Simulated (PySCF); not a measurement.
Isomers of C4H8O2Si2, one GFN2-xTB conformer each. Single-point energies are computed at PBE0/pcSseg-1 (PySCF, gas phase, no added dispersion term), electronic only.

Question: Rank them by PBE0/pcSseg-1 energy, lowest first (kcal/mol).
A. `[CH:1]#[C:2][C@H:3]([SiH2:4][SiH3:5])[C:6](=[O:7])[OH:8]` with C2–C3–Si4–Si5 -65°, C2–C3–C6–O7 60°, C3–C6–O8–H -178°
B. `[CH2:1]=[C:2]1[O:3][SiH2:4][CH:5]=[CH:6][Si@@H:7]1[OH:8]` with C6–Si7–O8–H -64°, C1–C2–O3–Si4 -178°, C2–O3–Si4–C5 28°, O3–Si4–C5–C6 -27°, C5–C6–Si7–O8 153°
C. `[SiH3:1][O:2][SiH2:3][c:4]1[cH:5][cH:6][cH:7][o:8]1` with O2–Si3–C4–C5 -2°
D. `[CH:1]#[C:2][Si:3]([OH:4])([OH:5])[SiH2:6][CH:7]=[CH2:8]` with C2–Si3–O4–H -61°, C2–Si3–O5–H -73°, C2–Si3–Si6–C7 -147°, Si3–Si6–C7–C8 11°
E. `[CH2:1]=[CH:2][C:3]#[C:4][Si@H:5]([OH:6])[O:7][SiH3:8]` with C4–Si5–O6–H -70°, C4–Si5–O7–Si8 -57°
F. `[O:1]=[C:2]1[O:3][CH2:4][Si@H:5]1[SiH:6]1[CH2:7][CH2:8]1` with C4–Si5–Si6–C7 -96°
G. `[O:1]=[C:2]([OH:3])[C:4]#[C:5][SiH2:6][CH2:7][SiH3:8]` with O1–C2–O3–H 0°, C5–Si6–C7–Si8 180°
H. `[SiH3:1][O:2][C:3]1=[CH:4][CH:5]=[CH:6][SiH2:7][O:8]1` with Si1–O2–C3–C4 180°

Answer: C (0.0), E (1.0), B (7.6), H (8.1), D (26.0), G (52.7), F (60.1), A (66.9).

As drawn, the lowest has an aromatic ring and an Si–O bond, which the highest lacks; the highest has a C=O bond, a C≡C bond and an O–H bond, which the lowest lacks. Neighbours under 2.5 kcal/mol apart ([SiH3]O[SiH2]c1ccco1 and C=CC#C[Si@H](O)O[SiH3]; C=C1O[SiH2]C=C[Si@@H]1O and [SiH3]OC1=CC=C[SiH2]O1) can change places with a better method, another conformer or zero-point energy. GFN2-xTB itself gives, in the same order: 0.0, 21.0, 43.4, 6.3, 86.0, 107.7, 126.2, 105.7. Both levels put the same isomer lowest; measured from each level's own lowest isomer, the values differ by up to 66.1 kcal/mol (O=C1OC[Si@H]1[SiH]1CC1: 126.2 against 60.1).

Which frontier levels, dipoles and rotational constants go with these structures?

```tsv
SMILES	HOMO (eV, PBE0/pcSseg-1)	LUMO (eV)	dipole (D)	A, B, C (MHz)
[SiH3]O[SiH2]c1ccco1	-6.73	-0.14	1.05	3529, 730.7, 614.2
C=CC#C[Si@H](O)O[SiH3]	-7.31	-1.34	2.26	1802, 709.8, 530.6
C=C1O[SiH2]C=C[Si@@H]1O	-6.87	-1.18	1.87	2166, 1331, 875.1
[SiH3]OC1=CC=C[SiH2]O1	-5.90	-0.78	0.72	3104, 992.2, 765.2
C#C[Si](O)(O)[SiH2]C=C	-7.79	-0.61	1.37	2262, 855.2, 773.5
O=C(O)C#C[SiH2]C[SiH3]	-8.17	-1.62	1.26	4939, 394.5, 369.3
O=C1OC[Si@H]1[SiH]1CC1	-7.24	-1.30	4.91	3299, 748.7, 673.4
C#C[C@H]([SiH2][SiH3])C(=O)O	-7.71	-0.63	1.43	1620, 1172, 961.8
```

As an exercise, what shares would exp(−E/RT) give at 500 K from these electronic energies alone (no entropy, no degeneracies)?

RT = 0.994 kcal/mol: [SiH3]O[SiH2]c1ccco1 72.5 %, C=CC#C[Si@H](O)O[SiH3] 27.4 %, C=C1O[SiH2]C=C[Si@@H]1O under 0.1 %, [SiH3]OC1=CC=C[SiH2]O1 under 0.1 %, C#C[Si](O)(O)[SiH2]C=C under 0.1 %, O=C(O)C#C[SiH2]C[SiH3] under 0.1 %, O=C1OC[Si@H]1[SiH]1CC1 under 0.1 %, C#C[C@H]([SiH2][SiH3])C(=O)O under 0.1 %.

Time and hardware: 8 timed runs behind this (PBE0/pcSseg-1 NMR shielding; inputs of 16 atoms) needed 21 s to 1.8 min of wall time each (median 73 s), on one thread of various Arm Neoverse and Intel Xeon processors. The hosts were shared with other jobs.
